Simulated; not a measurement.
BrSi, charge +1, singlet, at a GFN2-xTB geometry (a state made from the parent by changing its charge); HF/cc-pVDZ.

The program was given this input:
Input:
```yaml
crystal:
  periodic: [false, false, false]
  atoms:
    - {symbol: Si, position_ang: [-0.00000000, -0.00000000, -1.52906762]}
    - {symbol: Br, position_ang: [0.00000000, 0.00000000, 0.61162705]}
basis:
  gaussian:
    orbitals: cc-pVDZ
    fitting: {mean_field: cc-pVTZ-JKFIT}
hamiltonian:
  xc: hf
total_charge: 1
```

It wrote (shortened):

```
Functional definition: HF
328 factors; integrals over basis functions are off by at most 3.0e-2 eV
mean field evaluation 1: about -77850.9174 eV, gradient 2.3e1 eV
mean field evaluation 2: about -77852.3917 eV, gradient 1.5e1 eV
mean field evaluation 4: about -77853.0469 eV, gradient 4.0e-1 eV
mean field evaluation 8: about -77853.0486 eV, gradient 1.0e-5 eV
mean field -77853.04858206 eV, -2861.0467646991 hartree, gradient 1.0e-5 eV, S^2 0.000000; 0 other end points of the search recorded, 0 dependent functions left out
reference -77853.04858206 eV, -2861.0467646991 hartree; 24, 24 occupied and 21, 21 virtual orbitals, 328 factors
Total energy: -77853.04858206 eV, -2861.0467646991 hartree
```
